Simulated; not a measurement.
Lr59+, 44 electrons, occupied as [Kr] 4d8. Method: Dirac Kohn-Sham, relativistic LDA (MacDonald-Vosko exchange, VWN5 correlation), spin-unpolarised, spherical densities, finite nucleus; open shells fill j = l - 1/2 first; Fermi nuclear charge, rms radius 5.95 fm (estimated from 0.836 A^(1/3) + 0.57 fm); computed with a radial shooting solver on a logarithmic mesh with Libxc functionals.

Unscreened Slater integrals over Kohn-Sham orbitals (cm^-1). Large and small components are both included.

integral,value
"F0(4d5/2,4d5/2)",726650
"F2(4d5/2,4d5/2)",367300
"F4(4d5/2,4d5/2)",250240
"F0(4d5/2,4d3/2)",737530
"F2(4d5/2,4d3/2)",371230
"G2(4d5/2,4d3/2)",366660
"G4(4d5/2,4d3/2)",250010
"F0(4d5/2,4p3/2)",718320
"F2(4d5/2,4p3/2)",363190
"G1(4d5/2,4p3/2)",443770
"G3(4d5/2,4p3/2)",286110
"F0(4d5/2,4p1/2)",760240
"G3(4d5/2,4p1/2)",299430
"F0(4d3/2,4d3/2)",749190
"F2(4d3/2,4d3/2)",376530
"F0(4d3/2,4p3/2)",728640
"F2(4d3/2,4p3/2)",365670
"G1(4d3/2,4p3/2)",436100
"G3(4d3/2,4p3/2)",282660
"F0(4d3/2,4p1/2)",773370
"G1(4d3/2,4p1/2)",490850
"F0(4p3/2,4p3/2)",712930
"F2(4p3/2,4p3/2)",366320
"F0(4p3/2,4p1/2)",752360
"G2(4p3/2,4p1/2)",349770
"F0(4p1/2,4p1/2)",803710

The run behind this took 0.09 s of wall time on one thread (processor not recorded).
